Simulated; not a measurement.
Values are calculated unless marked as measured or tabulated.
All-electron atom: Au in [Xe] 4f14 5d10 6s1 (the NIST ground configuration).

Level of theory: Dirac Kohn-Sham, BP86, spin-unpolarised, spherical densities, finite nucleus; Fermi nuclear charge, rms radius 5.4371 fm (a radial shooting solver on a logarithmic mesh with Libxc functionals).

Energy parts (eV):
| part | energy |
|---|---|
| total | -518268.34 |
| kinetic | 594992.57 |
| electron-nucleus | -1304999.56 |
| Hartree | 201743.32 |
| exchange-correlation | -10004.67 |

Orbitals (lengths in bohr, moments of r in powers of bohr; <r^-3> diverges for s and p1/2):
orbital	occ.	eigenvalue (eV)	<r>	<1/r>	<r^-3>	small-component weight
1s1/2	2	-80619.31	0.01687	95.69	-	9.00e-02
2s1/2	2	-14213.78	0.07046	23.52	-	2.06e-02
2p1/2	2	-13635.08	0.05798	23.49	-	2.07e-02
2p3/2	4	-11798.96	0.06653	19.14	20520	1.84e-02
3s1/2	2	-3354.696	0.1833	8.634	-	6.89e-03
3p1/2	2	-3093.318	0.1736	8.550	-	6.83e-03
3p3/2	4	-2688.179	0.1892	7.416	4769	6.17e-03
3d3/2	4	-2252.315	0.1648	7.314	832.7	6.05e-03
3d5/2	6	-2165.245	0.1696	7.055	690.7	5.87e-03
4s1/2	2	-728.1424	0.4069	3.653	-	2.33e-03
4p1/2	2	-616.4545	0.4094	3.544	-	2.24e-03
4p3/2	4	-519.2986	0.4434	3.151	1147	1.98e-03
4d3/2	4	-336.1267	0.4519	2.947	179.5	1.78e-03
4d5/2	6	-318.0342	0.4631	2.857	145.5	1.71e-03
4f5/2	6	-83.2343	0.4952	2.481	30.27	1.34e-03
4f7/2	8	-79.4224	0.5022	2.445	28.75	1.31e-03
5s1/2	2	-108.2423	0.9277	1.478	-	5.86e-04
5p1/2	2	-72.0087	1.004	1.350	-	5.01e-04
5p3/2	4	-55.5028	1.103	1.203	190.7	4.21e-04
5d3/2	4	-7.9749	1.572	0.8507	15.84	2.18e-04
5d5/2	6	-6.4496	1.658	0.8082	12.09	1.99e-04
6s1/2	1	-5.9552	2.845	0.4483	-	5.94e-05

The highest occupied level is 6s1/2 at -5.955 eV. The density falls to 0.001 e/bohr^3 at r = 4.28 bohr. The electron density at the nucleus is 2.144e+06 e/bohr^3. Summed over all electrons, <r^2> = 60.08 bohr^2, which gives a Langevin (diamagnetic) susceptibility term of -47.6 x 10^-6 cm^3/mol. For comparison, the ionisation energy in NIST's Atomic Spectra Database is 9.226 eV (measured). In exact Kohn-Sham theory the highest level is minus the ionisation energy, but local and semilocal functionals leave it too shallow, through self-interaction and a potential that decays too fast; potentials with the right tail come closer.

Beside tabulated values, note that spin-unpolarised runs miss the spin-polarisation part of the exchange energy of open shells.

Cost: the calculation behind this needed 0.24 s on one thread of Arm Neoverse N1. The host was shared, so the time is rough.
